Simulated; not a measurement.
Reactions of C2H6FGa, SMILES `[CH3][GaH][CH2]F`.

Computed with an electronic-structure code on PBE0-D4/def2-TZVP structures; ΔE is electronic, products minus reactants. CBS: MP2 limit from def2 TZ/QZ plus the TZ coupled-cluster correction, frozen cores. This one scheme is used for every species. Triplets are unrestricted, without spin–orbit coupling. For Ga, Se outer-core shells are correlated without core-valence functions, which leaves a few kJ/mol of doubt a bond. Scalar relativity is left out up to krypton. One conformer a species, not always the lowest.

Q: Order these by ΔE at CCSD(T)/CBS, lowest first. (Estimate.)
A. `[CH3][GaH][CH2]F` → `[CH2]` (triplet) + `[CH3][GaH][F]`
B. `[CH3][GaH][CH2]F` → `[CH]F` + `[CH3][GaH2]`
C. `[CH3][GaH][CH2]F` + `C[SeH]` → `[CH3][GaH][Se]C` + fluoromethane
D. `[CH3][GaH][CH2]F` + `SS` → `[CH3][GaH][S]S` + fluoromethane
E. `[CH3][GaH][CH2]F` + NH₃ → `[NH2][GaH][CH2]F` + CH₄
F. `[CH3][GaH][CH2]F` + `N[SiH2][SiH3]` → `FCN[SiH2][SiH3]` + `[CH3][GaH2]`
G. `[CH3][GaH][CH2]F` + `C=N` → `C=[N][GaH][CH3]` + fluoromethane

A: C (-1.49 eV), D (-1.35 eV), E (-0.67 eV), G (-0.58 eV), F (+0.11 eV), A (+2.59 eV), B (+3.92 eV).

Largest T1 diagnostic: 0.018, for `[CH]F`.

Wall times of runs on species here (3 to 13 atoms): PBE0-D4/def2-TZVP relaxation (17 runs), 0.85 to 89 s each; PBE0-D4/def2-TZVP vibrational analysis (11 runs), 1.7 s to 3.6 min each. They ran on 2 to 4 threads of various AMD EPYC, Arm Neoverse and Intel Xeon processors (where recorded). Some hosts were shared, and the program was a development build.
